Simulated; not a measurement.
`C[CH2][AlH][I]` + silanol → `C[CH2][AlH][O][SiH3]` + HI  (ligand exchange at the Al–I bond)

Gas-phase electronic energies from the program, PBE0-D4/def2-TZVP geometries. CBS: MP2 limit from def2 TZ/QZ plus the TZ coupled-cluster correction, frozen cores. DFT in def2-TZVPP. def2 core potentials past Kr. For I outer-core shells are correlated without core-valence functions, which leaves a few kJ/mol of doubt a bond. Each species was taken in one conformer, which may not be the lowest.

(1) Is it downhill or uphill in electronic energy at CCSD(T)/CBS, and by how much? (An estimate is asked.)

(2) What do these levels give: ωB97X-V, PBE, r2SCAN, SCS-MP2/def2-TZVPP, CCSD/def2-TZVPP, MP2/CBS(def2)? (An estimate is asked.)

Largest T1 diagnostic among the species: 0.011.

## Answers

(1) The calculation gave: Nearly level: ΔE = +0.1 kcal/mol.

(2) Computed: ωB97X-V -1.0, PBE 1.3, r2SCAN -0.3, SCS-MP2/def2-TZVPP -1.3, CCSD/def2-TZVPP -1.9, MP2/CBS(def2) 2.0 kcal/mol.

Wall-clock times of runs on species here: CCSD(T)/def2-TZVPP single point (4 runs), 0.8 s to 8.8 min each. They ran on 2 to 4 threads of AMD EPYC 7B13 or Arm Neoverse V1 (where recorded). Some shared hosts; development build.
